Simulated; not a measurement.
Starting geometry of a relaxation: H8Si4, drawn as [SiH2]=[Si]([SiH3])[SiH3].

```xyz
12

Si     2.1186    -0.0084     0.1386
Si    -0.9859     1.8634     0.8240
Si    -1.3526    -1.4393    -0.7787
Si    -0.1033     0.1953     0.0864
H      2.5807     0.0536     1.5330
H      2.7263     1.0874    -0.6306
H      2.5021    -1.2990    -0.4523
H     -2.4499     1.9950     0.7883
H     -0.1605     2.9388     1.3933
H     -2.1261    -0.9129    -1.9129
H     -0.4777    -2.5274    -1.2397
H     -2.2717    -1.9466     0.2507
```
Charge 0, spin multiplicity 1.

Where does a relaxation with PBE-D3(BJ)/def2-TZVP, restricted take it?

After 5 energy evaluations the energy has fallen by 8.88 kcal/mol and the intended bonds are there. The end point (C2v): saddle of order 2 or more (87i, 81i, 34i cm⁻¹; values under 40i may be noise). The lowest imaginary mode moves mainly H12, H10, H6, H5, H11. The symmetry of the start probably held the run here.
Displaced along the imaginary mode, the structure relaxes by a further 1.79 kcal/mol and now the bonds are those of the previous point (now against before: another conformation, H–Si–Si–Si torsions 17/23/47° against 0/61°). The end point (Cs): minimum.

Final geometry:
Distances (Å): Si1–Si4 2.328, Si1–H5 1.497, Si1–H6 1.496, Si1–H7 1.497, Si2–Si4 2.165, Si2–H8 1.493, Si2–H9 1.493, Si3–Si4 2.328, Si3–H10 1.496, Si3–H11 1.497, Si3–H12 1.497; angles (°): Si4–Si1–H5 111.6, Si4–Si1–H6 108.3, Si4–Si1–H7 110.6, H5–Si1–H6 109.4, H5–Si1–H7 108.0, H6–Si1–H7 109.0, Si4–Si2–H8 122.4, Si4–Si2–H9 122.4, H8–Si2–H9 112.6, Si4–Si3–H10 108.3, Si4–Si3–H11 110.6, Si4–Si3–H12 111.6, H10–Si3–H11 109.0, H10–Si3–H12 109.4, H11–Si3–H12 108.0, Si1–Si4–Si2 115.2, Si1–Si4–Si3 123.3, Si2–Si4–Si3 115.2.

Another start of this set ends 28.1 kcal/mol lower at this level ([SiH2]1[SiH2][SiH2][SiH2]1; D2d). Bonds are judged by distance (1.2 times the sum of covalent radii, 1.32 for bridging hydrogen, 1.5 where pieces are held stiffly; atoms across a flat four-ring of two O, N, S or halogen bridges, and doubly bridged s-block atoms, are not joined).
